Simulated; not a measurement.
Question: Ac4+, configuration [Hg] 6p5. Calculated with a radial shooting solver on a logarithmic mesh with Libxc functionals: Dirac Kohn-Sham, PBE, spin-unpolarised, spherical densities, point nucleus; open shells are shared between the two j in proportion to 2j + 1. Some entries of the table are withheld. Estimate them.

orbital,occ.,eigenvalue (eV),<r^2> (bohr^2)
1s1/2,2,(1),0.0002867
2s1/2,2,-19746.51,0.004250
2p1/2,2,(2),(3)
2p3/2,4,(4),(5)
3s1/2,2,-4949.475,0.02749
3p1/2,2,-4619.271,0.02479
3p3/2,4,-3876.783,0.03097
3d3/2,4,-3349.463,0.02335
3d5/2,6,-3196.377,0.02500
4s1/2,2,-1256.107,0.1287
4p1/2,2,-1109.092,0.1290
4p3/2,4,-918.8885,0.1575
4d3/2,4,-683.4318,0.1587
4d5/2,6,-648.1900,0.1680
4f5/2,6,-339.6789,0.1665
4f7/2,8,-330.8017,0.1713
5s1/2,2,-296.7307,0.5707
5p1/2,2,-241.4600,0.6277
5p3/2,4,-198.7493,0.7682
5d3/2,4,-118.2957,1.009
5d5/2,6,-112.0883,1.072
6s1/2,2,-73.9338,2.742
6p1/2,1.66667,-57.9894,3.373
6p3/2,3.33333,-50.4464,4.134

Answer: 
(1) 1s1/2 eigenvalue (eV): -106926.8
(2) 2p1/2 eigenvalue (eV): -19016.94
(3) 2p1/2 <r^2> (bohr^2): 0.002950
(4) 2p3/2 eigenvalue (eV): -15765.48
(5) 2p3/2 <r^2> (bohr^2): 0.004120

Time and hardware: the calculation behind this needed 0.15 s of wall time on one thread (processor not recorded).
